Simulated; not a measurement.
The numbers below are computed, except where a source is named.
Q: Ra2+, 86 electrons, occupied as [Rn] (the NIST ground configuration). Code: a radial shooting solver on a logarithmic mesh with Libxc functionals. Model: Dirac Kohn-Sham, PBEsol, spin-unpolarised, spherical densities, finite nucleus; Fermi nuclear charge, rms radius 5.7211 fm. Some entries of the table are withheld. Estimate them.

orbital,occ.,eigenvalue (eV),r(max) (bohr),<r> (bohr)
1s1/2,2,-103878.5,0.008787,(1)
2s1/2,2,-19083.18,0.05192,0.06048
2p1/2,2,-18390.30,0.03743,0.04922
2p3/2,4,-15316.96,0.04586,0.05890
3s1/2,2,(2),0.1463,0.1573
3p1/2,2,-4423.992,0.1357,0.1481
3p3/2,4,-3724.502,0.1525,0.1656
3d3/2,4,-3206.911,0.1177,0.1432
3d5/2,6,-3061.784,0.1222,0.1484
4s1/2,2,-1171.941,(3),0.3439
4p1/2,2,-1030.164,0.3229,(4)
4p3/2,4,-851.9950,0.3562,(5)
4d3/2,4,-622.2382,0.3450,0.3780
4d5/2,6,-589.1318,0.3548,0.3889
4f5/2,6,-288.2845,0.3058,0.3850
4f7/2,8,-280.0527,0.3101,0.3907
5s1/2,2,-253.4196,(6),0.7325
5p1/2,2,-200.5606,0.7140,0.7679
5p3/2,4,-161.3752,0.7868,0.8494
5d3/2,4,-84.4678,0.8679,0.9791
5d5/2,6,-78.9056,0.8933,1.010
6s1/2,2,-47.0165,1.520,1.672
6p1/2,2,-32.9360,(7),1.895
6p3/2,4,-27.1293,(8),2.129

A: 
(1) 1s1/2 <r> (bohr): 0.01457
(2) 3s1/2 eigenvalue (eV): -4741.926
(3) 4s1/2 r(max) (bohr): 0.3266
(4) 4p1/2 <r> (bohr): 0.3430
(5) 4p3/2 <r> (bohr): 0.3787
(6) 5s1/2 r(max) (bohr): 0.6898
(7) 6p1/2 r(max) (bohr): 1.685
(8) 6p3/2 r(max) (bohr): 1.889

The run behind this took 0.23 s of wall time on one thread (processor not recorded).
